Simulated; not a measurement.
All-electron atom: the argon ion Ar+ in [Ne] 3s2 3p5 (the NIST ground configuration). Method: non-relativistic Kohn-Sham, BLYP, spin-unpolarised, spherical densities, point nucleus; computed with a radial shooting solver on a logarithmic mesh with Libxc functionals.

Normalised radial functions P(r) = r R(r), r in bohr:

r,2p,3s
0.005097,0.0046,0.0667
0.005747,0.0058,0.0743
0.006479,0.0073,0.0826
0.007306,0.0092,0.0917
0.008237,0.0116,0.1016
0.009287,0.0146,0.1124
0.01047,0.0184,0.1239
0.01181,0.0231,0.1362
0.01331,0.0289,0.1493
0.01501,0.0362,0.1629
0.01692,0.0453,0.1770
0.01908,0.0565,0.1913
0.02151,0.0703,0.2055
0.02426,0.0872,0.2193
0.02735,0.1079,0.2321
0.03083,0.1330,0.2434
0.03477,0.1635,0.2523
0.0392,0.2000,0.2581
0.0442,0.2435,0.2597
0.04983,0.2950,0.2559
0.05618,0.3553,0.2458
0.06335,0.4252,0.2279
0.07142,0.5052,0.2013
0.08053,0.5955,0.1650
0.0908,0.6958,0.1183
0.1024,0.8050,0.0613
0.1154,0.9213,-0.0055
0.1301,1.0420,-0.0805
0.1467,1.1631,-0.1611
0.1654,1.2796,-0.2435
0.1865,1.3855,-0.3225
0.2103,1.4741,-0.3919
0.2371,1.5383,-0.4448
0.2674,1.5715,-0.4737
0.3015,1.5683,-0.4719
0.3399,1.5258,-0.4337
0.3832,1.4434,-0.3562
0.4321,1.3243,-0.2395
0.4872,1.1748,-0.0876
0.5493,1.0043,0.0913
0.6193,0.8242,0.2850
0.6983,0.6466,0.4782
0.7873,0.4827,0.6547
0.8877,0.3414,0.7990
1.001,0.2275,0.8978
1.128,0.1417,0.9421
1.272,0.0819,0.9296
1.435,0.0435,0.8659
1.617,0.0211,0.7627
1.824,0.0092,0.6353
2.056,0.0036,0.4999
2.318,0.0012,0.3707
2.614,0.0004,0.2581
2.947,0.0001,0.1679
3.323,0.0000,0.1015
3.747,0.0000,0.0565
4.224,0.0000,0.0286
4.763,0.0000,0.0130
5.37,0.0000,0.0053

2p: eigenvalue -243.81 eV, 0 radial nodes, <r> = 0.377 bohr, 90 % of the charge inside 0.625 bohr. 3s: eigenvalue -36.271 eV, 2 radial nodes at r = 0.114, 0.518 bohr, <r> = 1.37 bohr, 90 % of the charge inside 2.07 bohr.

Time and hardware: the run behind this took 0.07 s of wall time on one thread (processor not recorded).
